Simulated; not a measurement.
All-electron atom: Tb III in [Xe] 4f9 (the NIST ground configuration). All-electron calculation, scalar-relativistic Kohn-Sham, r2SCAN, spin-unpolarised, spherical densities, finite nucleus; meta-GGA in the generalised Kohn-Sham scheme; Fermi nuclear charge, rms radius 5.06 fm. Program: a radial shooting solver on a logarithmic mesh with Libxc functionals.

Normalised radial functions P(r) = r R(r), r in bohr:

```
   r/bohr * 4f (the largest magnitude, 1.06, reaches the edge; | marks zero)
  0.00271 *
 0.004108 *
 0.006228 *
 0.009517 *
  0.01443 *
  0.02187 *
  0.03342 *
  0.05065 |*
  0.07679 | *
   0.1164 |     *
   0.1779 |                *
   0.2696 |                                *
   0.4087 |                                                  *
   0.6245 |                                                      *
   0.9467 |                                          *
    1.435 |                         *
    2.176 |            *
    3.324 |   *
    5.039 |*
```

4f: eigenvalue -16.419 eV, 0 radial nodes, <r> = 0.890 bohr, 90 % of the charge inside 1.56 bohr.

The run behind this took 0.17 s on one thread (processor not recorded).
